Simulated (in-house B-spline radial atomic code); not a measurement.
## Ionising Ac5+ with different functionals

Computed with a B-spline radial code for spherical atoms: four-component Dirac-Coulomb Hamiltonian, Fermi nucleus of rms radius 5.66974 fm, spin-restricted, spherical fractional occupations for the functionals. The ionisation energy is the difference of two self-consistent energies, [Xe] 4f14 5d10 6s2 6p4 → [Xe] 4f14 5d10 6s2 6p3, without Breit or QED terms; ε is the level of the shell that loses the electron (mean over j). The electron is taken from both j subshells in proportion to 2j + 1, so the result is a j average, not the step between ground levels.

Hybrids are left out here: with spherical fractional occupations of an open shell their exact exchange keeps a self-interaction that integer-occupation calculations don't have.

```json
{"method": "LDA VWN5", "rung": "LDA", "ΔSCF (eV)": "71.12", "-ε(6p) (eV)": "65.05"}
{"method": "relativistic LDA", "rung": "LDA", "ΔSCF (eV)": "71.04", "-ε(6p) (eV)": "64.97"}
{"method": "LDA PW92", "rung": "LDA", "ΔSCF (eV)": "71.12", "-ε(6p) (eV)": "65.04"}
{"method": "LDA exchange-only", "rung": "LDA", "ΔSCF (eV)": "69.55", "-ε(6p) (eV)": "63.48"}
{"method": "PBE", "rung": "GGA", "ΔSCF (eV)": "?", "-ε(6p) (eV)": "?"}
{"method": "PBEsol", "rung": "GGA", "ΔSCF (eV)": "?", "-ε(6p) (eV)": "?"}
{"method": "BLYP", "rung": "GGA", "ΔSCF (eV)": "70.62", "-ε(6p) (eV)": "64.55"}
{"method": "RPBE", "rung": "GGA", "ΔSCF (eV)": "70.66", "-ε(6p) (eV)": "64.63"}
{"method": "PW91", "rung": "GGA", "ΔSCF (eV)": "70.85", "-ε(6p) (eV)": "64.81"}
{"method": "BP86", "rung": "GGA", "ΔSCF (eV)": "70.92", "-ε(6p) (eV)": "64.87"}
{"method": "AM05", "rung": "GGA", "ΔSCF (eV)": "70.84", "-ε(6p) (eV)": "64.79"}
{"method": "OLYP", "rung": "GGA", "ΔSCF (eV)": "70.78", "-ε(6p) (eV)": "64.76"}
```

Task: What does PBE give?

Result: ΔSCF 70.75 eV, and -ε(6p) = 64.71 eV.

Task: What does PBEsol give?

Result: ΔSCF 70.84 eV, and -ε(6p) = 64.80 eV.

Task: How do they compare with the NIST value?

Result: NIST lists 67 eV ± 2 (tabulated theory, ground level to ground level). Errors run from +2.55 to +4.12 eV. The correlated functionals all miss on the same side by more than they spread, so the cause is common to them (Breit-QED terms, spin polarisation, the choice among j levels, multiplet and fine-structure energies, or a listed next ion that isn't the cheapest removal here) and closeness doesn't rank the functionals.

Timing: 12 timed runs behind this needed 2 to 2.3 s of wall time each (median 2.1 s), on one thread (processor not recorded).
